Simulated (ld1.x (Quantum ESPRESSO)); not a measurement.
iron (Fe): PAW pseudisation with PBEsol, scalar-relativistic reference atom.

ld1.x (Quantum ESPRESSO) 7.5 input, shortened:

```
&input
   title='Fe', zed=26., rel=1, dft='PBESOL', iswitch=3,
   config='[Ar] 3d6 4s1.75 4p0.25'
 /
 &inputp
   pseudotype=3, lpaw=.true., tm=.true., lloc=-1, rcloc=1.65,
   nlcc=.true., new_core_ps=.true., rcore=1.30,
   which_augfun='BESSEL', rmatch_augfun=1.35
 /
6
4S  1  0   1.75   0.00  1.50  1.70  0.0
4S  1  0   0.00  -0.10  1.50  1.70  0.0
4P  2  1   0.25   0.00  2.70  3.30  0.0
4P  2  1   0.00   1.00  2.70  3.30  0.0
3D  3  2   6.00   0.00  1.20  1.45  0.0
3D  3  2   0.00   0.15  1.20  1.45  0.0
 &test
   configts(1)='3d6 4s1.75 4p0.25'
 /
```

Is a potential produced?

No. ld1.x (Quantum ESPRESSO) 7.5 stopped with "run_pseudo: Errors in PS-KS equation": the pseudo-atom solver did not find the valence states with the expected number of nodes, which is the usual sign of a ghost state. Before that it printed "Warning: n=1, l=0 expected 0 nodes, found 1".

Timing: the calculation behind this lasted 0.72 s of wall time on one thread (processor not recorded).
